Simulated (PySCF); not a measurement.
F4V (SMILES [F][V+]([F])([F])[F]), charge +1, singlet, geometry from GFN2-xTB (such geometries of metal compounds can be far from the true shape) (the multiplicity is a formal guess).

Here is a job for PySCF.
```python
from pyscf import gto, scf, dft

mol = gto.Mole()
mol.atom = '''
    V    -0.00000000   -0.00000000   -0.00000000
    F     1.05787016    0.73619422   -0.92212232
    F     0.75522470   -0.97142821    0.99867095
    F    -0.99429019   -0.84029363   -0.90370040
    F    -0.81880467    1.07552761    0.82715177
'''
mol.basis = 'def2-svpd'
mol.charge = 1
mol.verbose = 3
mol.build()

mf = dft.RKS(mol)
mf.xc = 'r2scan'
mf = mf.density_fit(auxbasis='def2-universal-jkfit')
mf.kernel()
```

Q: What does this run give for the HOMO-LUMO gap, total energy, Mulliken (on the basis functions themselves) charges in atom order, nuclear repulsion energy?

A: 
```json
{
  "HOMO-LUMO gap": "6.29 eV",
  "total_energy": "-1342.6258 Eh",
  "Mulliken (on the basis functions themselves) charges in atom order": "V1 2.32, F2 -0.33, F3 -0.33, F4 -0.33, F5 -0.33",
  "nuclear_repulsion_energy": "375.8668 Eh"
}
```
